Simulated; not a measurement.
Reactions of `O[Si](O)(Cl)Cl`.

Gas-phase electronic energies from the program, PBE0-D4/def2-TZVP geometries. CBS: MP2 limit from def2 TZ/QZ plus the TZ coupled-cluster correction, frozen cores. This one scheme is used for every species, atoms too. Open shells (•) are unrestricted, without spin–orbit coupling. Spin–orbit coupling would lower the free atoms: a little for Cl, O, Si. One conformer a species, not always the lowest.

Q: Order these by ΔE at CCSD(T)/CBS, lowest first. (An estimate is asked.)
A. `O[Si](O)(Cl)Cl` + `BBC=C` → `C=C[Si](O)(Cl)Cl` + `BBO`
B. `O[Si](O)(Cl)Cl` + H–F → `O[Si](F)(Cl)Cl` + H₂O
C. `O[Si](O)(Cl)Cl` + `C=C` → `C=C[Si](O)(Cl)Cl` + H₂O
D. `O[Si](O)(Cl)Cl` + SiH₄ → `O[Si]([SiH3])(Cl)Cl` + H₂O
E. `O[Si](O)(Cl)Cl` + H₂O → `O[Si](O)(O)Cl` + HCl
F. `O[Si](O)(Cl)Cl` + `C[SiH2]Cl` → `O[Si](O)(Cl)C[SiH2]Cl` + HCl
G. `O[Si](O)(Cl)Cl` → Cl• + `O[Si](O)Cl`•
H. `O[Si](O)(Cl)Cl` → 2 Cl• + 2 H• + 2 O• + Si•

A: B (-34.6 kJ/mol), E (-14.6 kJ/mol), A (-6.3 kJ/mol), F (+74.0 kJ/mol), C (+93.5 kJ/mol), D (+108.4 kJ/mol), G (+493.9 kJ/mol), H (+2707.5 kJ/mol).

Largest T1 diagnostic: 0.014, for `O[Si](O)Cl`•.

Wall times of runs on species here: PBE0-D4/def2-TZVP vibrational analysis (14 runs), 0.8 s to 1.9 min each. They ran on 2 to 4 threads of various AMD EPYC, Arm Neoverse and Intel Xeon processors (where recorded), plus one NVIDIA H100 GPU for one of the runs. Some shared hosts and GPUs; development build.
